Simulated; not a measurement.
Reactions of C₂H₅AlO (`C=[CH][AlH][OH]`).

Gas-phase electronic energies from the program, PBE0-D4/def2-TZVP geometries. CBS: MP2 limit from def2 TZ/QZ plus the TZ coupled-cluster correction, frozen cores. This one scheme is used for every species. DFT in def2-TZVPP. One conformer a species, not always the lowest.

```csv
reaction,PBE0-D4 (eV),HF/CBS(def2) (eV),PBE-D4 (eV),ωB97M-V (eV),CCSD(T)/CBS(def2) (eV)
`C=[CH][AlH][OH]` + H₂ → `C=[CH][AlH2]` + H₂O,1.20,1.14,1.24,1.27,1.27
`C=[CH][AlH][OH]` + H₂ → `[OH][AlH2]` + `C=C`,-0.11,-0.34,-0.07,-0.11,-0.10
`C=[CH][AlH][OH]` + `N[SiH3]` → `[OH][AlH][NH][SiH3]` + `C=C`,-0.95,-1.04,-0.93,-0.98,-1.01
`C=[CH][AlH][OH]` → `O/C=[CH]\[AlH2]`,1.68,1.93,1.62,1.81,1.93
`C=[CH][AlH][OH]` + NH₃ → `C=[CH][AlH][NH2]` + H₂O,0.46,0.54,0.46,0.49,0.47
`C=[CH][AlH][OH]` + `C[SiH3]` → `C=[CH][AlH][CH2][SiH3]` + H₂O,1.26,1.54,1.26,1.34,1.31
`C=[CH][AlH][OH]` + `[SiH3]Cl` → `C=[CH][AlH][SiH2]Cl` + H₂O,1.25,1.64,1.21,1.49,1.40
`C=[CH][AlH][OH]` + `O=C=N[SiH2]O` → `C=[CH][Al]([OH])[OH]` + `O=C=N[SiH3]`,-0.36,-0.32,-0.37,-0.34,-0.37
`C=[CH][AlH][OH]` + CH₃SH → `C[S][AlH][OH]` + `C=C`,-1.07,-1.04,-1.06,-1.04,-1.07
`C=[CH][AlH][OH]` → `C=C[O][AlH2]`,0.65,0.62,0.63,0.70,0.77
```

Largest T1 diagnostic: 0.016, for `O=C=N[SiH3]`.

Wall times of runs on species here (2 to 14 atoms): PBE-D4/def2-TZVPP single point (21 runs), 0.1 to 11 s each; PBE0-D4/def2-TZVP vibrational analysis (18 runs), 0.15 s to 6.6 min each. They ran on 2 to 4 threads of various AMD EPYC, Arm Neoverse and Intel Xeon processors (where recorded). Some hosts were shared, and the program was a development build.
